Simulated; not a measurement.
The xenon ion Xe3+, 51 electrons, occupied as [Kr] 4d9.5 5s2 5p3.5 (fractional occupations, a model configuration). Calculated with a radial shooting solver on a logarithmic mesh with Libxc functionals: scalar-relativistic Kohn-Sham, r2SCAN, spin-polarised, spherical densities, finite nucleus; open shells are filled with parallel spins first (spin-orbit coupling, left out, can overturn this in heavy ions); meta-GGA in the generalised Kohn-Sham scheme; Fermi nuclear charge, rms radius 4.7859 fm.

Normalised radial functions P(r) = r R(r), r in bohr:

```
   r/bohr * 5p down (the largest magnitude, 0.809, reaches the edge; | marks zero)
 0.001079                             *
 0.001451                             *
 0.001966                             *
 0.002644                             *
 0.003583                             *
 0.004817                             *
 0.006529                             *
 0.008778                             |*
   0.0119                             |*
  0.01599                             | *
  0.02168                             |  *
  0.02938                             |   *
   0.0395                             |    *
  0.05353                             |     *
  0.07197                             |     *
  0.09754                             |  *
   0.1311                           * |
   0.1777                     *       |
   0.2389                    *        |
   0.3238                          *  |
   0.4354                             |       *
   0.5901                             |             *
   0.7933                             |      *
    1.075                   *         |
    1.446     *                       |
    1.959  *                          |
    2.634           *                 |
     3.57                      *      |
    4.799                           * |
    6.505                             *
    8.745                             *
    11.85                             *
```

5p down: eigenvalue -36.289 eV, 3 radial nodes at r = 0.117, 0.351, 0.912 bohr, <r> = 1.98 bohr, 90 % of the charge inside 2.86 bohr.

Run time: the run behind this took 0.25 s of wall time on one thread (processor not recorded).
